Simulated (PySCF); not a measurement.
## Telling isomers of C6H5N apart by NMR

[PySCF: GFN2-xTB structure; shieldings: GIAO PBE0/pcSseg-1; J couplings at B3LYP/pcJ-1 (spin–dipole term left out of most H,H and C,H couplings); isolated molecule; non-relativistic; one averaged value for each set of equivalent atoms; single conformer]

References, each an isolated molecule treated in the same way: 1H (σref 31.72), 13C (σref 186.93) against TMS. Multiplet labels drop J under 1 Hz and among equivalent protons, and merge close values. Unscaled 3J(H,H) run several per cent high. Where no couplings were computed, multiplicities follow the n + 1 count of equivalent neighbours, and m marks all less simple cases (inequivalent or close neighbours, rings, F or P nearby). Shifts are as computed. Against solution values, carbons near 30 ppm lie about +3 ppm off and those near 130 ppm about +5 ppm. Of 1211 compounds with measured shifts, 218 miss one by over three times the rms of a fit or turn the order of signals round; such compounds aren't used in these exercises.

(1) Tabulate the signals of `CC(C#N)=C1C=C1`, `C/C=C/C#CC#N`, `C#C/C=C(\C)C#N`, `C=C=C/C=C/C#N` and their relative energies.

(2) What is the quickest way to tell CC(C#N)=C1C=C1 from C#C/C=C(\C)C#N?

(3) What is the quickest way to tell C#C/C=C(\C)C#N from C=C=C/C=C/C#N?

(4) What is the quickest way to tell CC(C#N)=C1C=C1 from C/C=C/C#CC#N?

## Answers

(1) 
```json
{"SMILES": "CC(C#N)=C1C=C1", "carbon types": "3×C 2×CH 1×CH3", "δC": "145.9, 143.9, 131.8, 124.7, 66.1, 20.2", "δH": "8.49 (d, 1H), 8.38 (d, 1H), 2.00 (s, 3H)", "E rel. (kcal/mol)": "18.7"}
{"SMILES": "C/C=C/C#CC#N", "carbon types": "3×C 2×CH 1×CH3", "δC": "163.9, 113.2, 111.8, 84.3, 73.8, 24.0", "δH": "7.08 (m, 1H), 5.82 (d, 1H), 2.12 (d, 3H)", "E rel. (kcal/mol)": "1.1"}
{"SMILES": "C#C/C=C(\\C)C#N", "carbon types": "3×C 2×CH 1×CH3", "δC": "132.2, 130.9, 124.4, 105.4, 83.3, 22.0", "δH": "6.34 (dq, 1H), 3.71 (dq, 1H), 2.30 (dd, 3H)", "E rel. (kcal/mol)": "4.2"}
{"SMILES": "C=C=C/C=C/C#N", "carbon types": "2×C 3×CH 1×CH2", "δC": "229.7, 156.8, 123.4, 103.4, 99.1, 81.2", "δH": "7.10 (ddt, 1H), 6.18 (dt, 1H), 5.40 (ddd, 2H), 5.30 (dt, 1H)", "E rel. (kcal/mol)": "0.0"}
```

Energies are electronic energies at PBE0/pcSseg-1 on these geometries, without zero-point or thermal terms, each for the one conformer computed, which needn't be the lowest.

(2) Both give the same number of carbon signals, with the same numbers of each carbon type, so the positions decide. The first has a fully substituted alkene carbon (C) at 66.1 ppm, the second a terminal alkyne carbon (CH) at 105.4 ppm. Their most deshielded carbons lie at 145.9 and 132.2 ppm. In the proton spectra the most deshielded non-exchanging signals are 8.49 (d, J = 1.6 Hz, 1H) and 6.34 (dq, J = 3.9, 2.2 Hz, 1H).

(3) Both give the same number of carbon signals, but DEPT or the intensities differ. The first has an allylic methyl carbon (CH3) at 22.0 ppm, the second a central carbon of an allene (C) at 229.7 ppm. Their most deshielded carbons lie at 132.2 and 229.7 ppm. In the proton spectra the most deshielded non-exchanging signals are 6.34 (dq, J = 3.9, 2.2 Hz, 1H) and 7.10 (ddt, J = 17.1, 12.1, 1.7 Hz, 1H).

(4) Both give the same number of carbon signals, with the same numbers of each carbon type, so the positions decide. The first has a fully substituted alkene carbon (C) at 131.8 ppm, the second an alkene CH at 113.2 ppm. Their most deshielded carbons lie at 145.9 and 163.9 ppm. In the proton spectra the most deshielded non-exchanging signals are 8.49 (d, J = 1.6 Hz, 1H) and 7.08 (m, 1H).

Wall times with 12 atoms in the input: PBE0/pcSseg-1 NMR shielding (4 runs), 11 to 52 s each; B3LYP/pcJ-1 indirect spin-spin coupling (3 runs), 31 to 89 s each. They ran on one thread of various AMD EPYC, Arm Neoverse and Intel Xeon processors (where recorded). Each time covers all that its run computed. Some hosts were shared with other jobs.
